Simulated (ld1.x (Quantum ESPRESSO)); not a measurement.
revPBE ultrasoft dataset for germanium (Ge), scalar-relativistic all-electron reference.

```
Element                 : germanium
Generator               : ld1.x (Quantum ESPRESSO) 7.5
Type                    : ultrasoft
Functional              : revPBE
Relativity              : scalar-relativistic
Frozen core             : [Ar]
Valence charge          : 14
Reference configuration : 3d10 4s2 4p2
Partial waves           : 4s (bound): rcut 1.05, rcutus 1.30 bohr; 4s channel at -0.35 Ry: rcut 1.05, rcutus 1.30 bohr; 4p (bound): rcut 1.65, rcutus 2.20 bohr; 4p channel at 0.95 Ry: rcut 1.65, rcutus 2.20 bohr; 3d (bound): rcut 1.00, rcutus 1.40 bohr; 3d channel at -0.95 Ry: rcut 1.00, rcutus 1.40 bohr
Local potential         : all-electron potential smoothed inside 1.50 bohr (lloc = -2)
Core correction         : a·sin(br)/r model core inside 1.35 bohr
Augmentation charge     : PSQ, radius 0.80 bohr
```

All-electron outer shells of the reference configuration (revPBE, scalar-relativistic, ld1.x):

```json
{"shell": "3s", "level (eV)": "-168.56", "outermost node (bohr)": "0.26", "outermost maximum (bohr)": "0.54"}
{"shell": "3p", "level (eV)": "-115.62", "outermost node (bohr)": "0.23", "outermost maximum (bohr)": "0.54"}
{"shell": "3d", "level (eV)": "-29.26", "outermost node (bohr)": "–", "outermost maximum (bohr)": "0.50"}
{"shell": "4s", "level (eV)": "-11.67", "outermost node (bohr)": "0.77", "outermost maximum (bohr)": "1.75"}
{"shell": "4p", "level (eV)": "-3.85", "outermost node (bohr)": "0.82", "outermost maximum (bohr)": "2.22"}
```

**Question.** Does this generation succeed?

**Answer.** No. ld1.x (Quantum ESPRESSO) 7.5 stopped with "run_pseudo: Errors in PS-KS equation": the pseudo-atom solver did not find the valence states with the expected number of nodes, which is the usual sign of a ghost state. Before that it printed "Warning: n=1, l=0 expected 0 nodes, found 1".

The run behind this lasted 0.44 s of wall time on one thread (processor not recorded).
